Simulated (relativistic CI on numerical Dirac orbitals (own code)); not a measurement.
# One change at a time: Lv99+

Base calculation: Dirac-Coulomb-Breit CI, separate exchange-only KLI orbitals for each configuration, QED by a radiative potential, unscaled Slater integrals.

Configuration list (outside the closed core [Ne]): 3s2.3p5, 3s2.3p4.3d, 3s.3p6, 3s.3p5.3d, 3s.3p4.3d2, 3p6.3d, 3s2.3p4.4s, 3s2.3p3.3d.4p, 3s2.3p4.4p, 3s.3p4.3d.4s, 3s2.3p4.4d, 3s2.3p4.4f, 3p6.4s, 3s2.3p3.3d.4s, 3s2.3p2.3d2.4s, 3s.3p3.3d2.4s, 3s2.3p2.3d.4s2, 3s2.3p2.3d.4s.4p, 3s2.3p2.3d.4s.4d. Double excitations out of closed p, d and f shells are left out; levels of such configurations are missing from the list, as are those of other unlisted configurations, and high levels can miss mixing partners.

Variants: (1) P86 correlation estimate. Shifts of the energy above 3s2.3p5 2P°_3/2, in eV, for the lowest level and the first level of each name with at least 55 % of one term (blank where a level changes its place among those of its configuration and J or its character, or is not in the variant):

```tsv
Level	Base	Δ(1)
3s2.3p5 2P°_3/2	0.00	0.00
3s2.3p4.3d 4F_9/2	1049.11	+0.37
3s2.3p4.3d 2P_1/2	1069.21	+0.37
3s2.3p4.3d 2D_5/2	1104.00	+0.37
3s2.3p5 2P°_1/2	3626.23	0.00
3s.3p6 2S_1/2	3994.20	+0.19
3s2.3p4.3d 4D_1/2	4028.73	+0.33
3s2.3p4.3d 2G_7/2	4050.84	+0.37
3s.3p5.3d 4P°_1/2	4421.20	+0.46
3s.3p5.3d 2P°_1/2	4509.46	+0.46
3s.3p5.3d 2F°_5/2	4509.77	+0.46
3s.3p5.3d 2D°_3/2	4517.95	+0.46
3s2.3p4.3d 2G_9/2	4677.80	+0.37
3s.3p4.3d2 4F_3/2	4913.74	+0.78
```

At this charge energies of transitions that change n are usually good to better than 1 %, and those within a shell (Δn = 0) to a few per cent.

Ionisation energy from the two ground configurations alone: base 17037 eV.

LS names give the leading component of a level, which can be under half, so a name can repeat, a term be missing and a line seem to break the LS rules.

Run times: two timed runs behind this needed 1.2 s of wall time each, on one thread of Arm Neoverse V2. The hosts were shared with other jobs.
